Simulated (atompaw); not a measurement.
## Scattering properties, PAW (atompaw) potential for Ru (Z = 44)

```
Element                 : Ru
Generator               : atompaw 4.2.0.5
Type                    : PAW
Functional              : PBE
Relativity              : scalar-relativistic
Frozen core             : [Ar] 3d10
Valence charge          : 16
Reference configuration : 4s2 4p6 4d7 5s0.5 5p0 (charge +0.5)
Partial waves           : 4s (bound): rc 1.25 bohr; 5s (bound): rc 1.55 bohr; 4p (bound): rc 1.35 bohr; 5p (bound, empty): rc 2.20 bohr; 4d (bound): rc 2.20 bohr; 4d channel at -0.05 Ry: rc 2.20 bohr
Local potential         : ultrasoft scheme with l = 3 at 0 Ry, radius 1.80 bohr
Core correction         : smooth core density matched at 1.70 bohr
Augmentation charge     : sinc compensation charge, radius 2.00 bohr; PAW radius 2.20 bohr; waves and projectors: custom rrkj vanderbiltortho
```

The phase is arctan(r·u′/u) with u = r·R(r), unwrapped; energies in Ry, scanned from -8 to 5 Ry. A pole is an energy at which the radial function vanishes at the test radius. The pseudo phase is shifted by a multiple of π to meet the all-electron one at the reference energy, and phase errors are pseudo minus all-electron; the curves can meet again beyond the range given. Levels narrower than the energy grid can be missing from the lists of poles.

```csv
channel,radius (bohr),reference energy (Ry),"poles, all-electron","poles, pseudo",unbroken range about the reference energy with phases within 0.05 rad,phase error 1 Ry above the reference energy (rad)
s,2.22,-0.53,"-5.78, 4.30","-5.78, 3.84",below 4.8,-0.006
p,2.22,-0.25,-3.47,-3.47,the whole range,+0.003
d,2.22,-0.64,0.12,0.12,below 3.6,-0.000
```

Phases in the s channel:

```json
{"E (Ry)": "-8.00", "all-electron": "1.383", "pseudo": "1.383"}
{"E (Ry)": "-7.52", "all-electron": "1.371", "pseudo": "1.371"}
{"E (Ry)": "-7.04", "all-electron": "1.354", "pseudo": "1.354"}
{"E (Ry)": "-6.56", "all-electron": "1.320", "pseudo": "1.320"}
{"E (Ry)": "-6.08", "all-electron": "1.091", "pseudo": "1.091"}
{"E (Ry)": "-5.60", "all-electron": "-1.681", "pseudo": "-1.681"}
{"E (Ry)": "-5.12", "all-electron": "-1.750", "pseudo": "-1.751"}
{"E (Ry)": "-4.64", "all-electron": "-1.780", "pseudo": "-1.780"}
{"E (Ry)": "-4.16", "all-electron": "-1.804", "pseudo": "-1.805"}
{"E (Ry)": "-3.68", "all-electron": "-1.829", "pseudo": "-1.830"}
{"E (Ry)": "-3.20", "all-electron": "-1.858", "pseudo": "-1.858"}
{"E (Ry)": "-2.72", "all-electron": "-1.893", "pseudo": "-1.894"}
{"E (Ry)": "-2.24", "all-electron": "-1.941", "pseudo": "-1.942"}
{"E (Ry)": "-1.76", "all-electron": "-2.008", "pseudo": "-2.009"}
{"E (Ry)": "-1.28", "all-electron": "-2.112", "pseudo": "-2.113"}
{"E (Ry)": "-0.80", "all-electron": "-2.292", "pseudo": "-2.293"}
{"E (Ry)": "-0.32", "all-electron": "-2.644", "pseudo": "-2.644"}
{"E (Ry)": "0.16", "all-electron": "-3.282", "pseudo": "-3.285"}
{"E (Ry)": "0.64", "all-electron": "-3.902", "pseudo": "-3.909"}
{"E (Ry)": "1.12", "all-electron": "-4.237", "pseudo": "-4.246"}
{"E (Ry)": "1.60", "all-electron": "-4.411", "pseudo": "-4.421"}
{"E (Ry)": "2.08", "all-electron": "-4.513", "pseudo": "-4.524"}
{"E (Ry)": "2.56", "all-electron": "-4.580", "pseudo": "-4.594"}
{"E (Ry)": "3.04", "all-electron": "-4.628", "pseudo": "-4.645"}
{"E (Ry)": "3.52", "all-electron": "-4.665", "pseudo": "-4.687"}
{"E (Ry)": "4.00", "all-electron": "-4.696", "pseudo": "-4.725"}
{"E (Ry)": "4.48", "all-electron": "-4.722", "pseudo": "-4.762"}
{"E (Ry)": "4.96", "all-electron": "-4.746", "pseudo": "-4.804"}
```

Time and hardware: the atompaw run behind this needed 3.5 s of wall time on one thread (processor not recorded).
